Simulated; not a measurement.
Reactions of `[AlH2][SiH]1C[SiH2]1`.

Program: an electronic-structure code. Geometries: PBE0-D4/def2-TZVP. ΔE: electronic, gas phase. CCSD(T)/CBS adds triple-zeta CCSD(T) − MP2 to the extrapolated MP2 energy (def2 sets, frozen cores). This one scheme is used for every species, atoms too. Double bonds are as drawn, so ΔE can hold a change between cis and trans. DFT in def2-TZVPP. No spin–orbit coupling; open shells (•) take unrestricted orbitals. Spin–orbit coupling would lower the free atoms: a little for Al, C, Si. Bonds to Ge are less sure, by a few kJ/mol each and by 10 to 20 or more in all where they break to atoms, as the def2 sets lack core-valence functions. Scalar relativity is left out up to krypton. Each species was taken in one conformer, which may not be the lowest. Close contacts that the SMILES don't draw, and that count in the energies: H···Si 1.63 Å in `O[SiH]1C[SiH2]1`.

| reaction | ωB97X-V (eV) | CCSD(T)/CBS(def2) (eV) |
| --- | --- | --- |
| `[AlH2][SiH]1C[SiH2]1` + CH₃SH → `C[S][AlH2]` + `C1[SiH2][SiH2]1` | -0.73 | -0.64 |
| `[AlH2][SiH]1C[SiH2]1` + H₂ → `C1[SiH2][SiH2]1` + `[AlH3]` | 0.23 | 0.40 |
| `[AlH2][SiH]1C[SiH2]1` + `C[NH][Al]([F])[Cl]` → `F[Si]1([AlH2])C[SiH2]1` + `C[NH][AlH][Cl]` | 0.49 | 0.56 |
| `[AlH2][SiH]1C[SiH2]1` → Al• + C• + 7 H• + 2 Si• | 34.81 | 34.61 |
| `[AlH2][SiH]1C[SiH2]1` + `NCS` → `NC[S][AlH2]` + `C1[SiH2][SiH2]1` | -0.75 | -0.67 |
| `[AlH2][SiH]1C[SiH2]1` + `F[SiH2][SiH](F)F` → `F[SiH2][SiH]1C[SiH2]1` + `F[SiH](F)[AlH2]` | 0.29 | 0.39 |
| `[AlH2][SiH]1C[SiH2]1` + `[CH3][GeH3]` → `[AlH2][CH2][GeH3]` + `C1[SiH2][SiH2]1` | 0.38 | 0.46 |
| `[AlH2][SiH]1C[SiH2]1` + `BC(=C)O` → `B[C](=C)[AlH2]` + `O[SiH]1C[SiH2]1` | -0.61 | -0.67 |
| `[AlH2][SiH]1C[SiH2]1` + `F/C=C(\F)Cl` → `Cl[SiH]1C[SiH2]1` + `F/C=[C](\F)[AlH2]` | -1.38 | -1.32 |
| `[AlH2][SiH]1C[SiH2]1` + H₂S → `S[SiH]1C[SiH2]1` + `[AlH3]` | -0.13 | -0.01 |

Largest T1 diagnostic: 0.018, for Al•.

Wall times of runs on species here (2 to 12 atoms): PBE0-D4/def2-TZVPP single point (24 runs), 0.05 to 15 s each on 2 to 4 threads; wB97X-V/def2-TZVPP single point (24 runs), 0.15 to 32 s each on 2 to 4 threads; CCSD(T)/def2-TZVPP single point (24 runs), 0.1 s to 8 min each on 2 to 4 threads, plus one NVIDIA H100 GPU for one of the runs; PBE0-D4/def2-TZVP vibrational analysis (22 runs), 0.15 s to 6.6 min each on 2 to 4 threads. They ran on various AMD EPYC, Arm Neoverse and Intel Xeon processors (where recorded). Some hosts and some GPUs were shared, and the program was a development build.
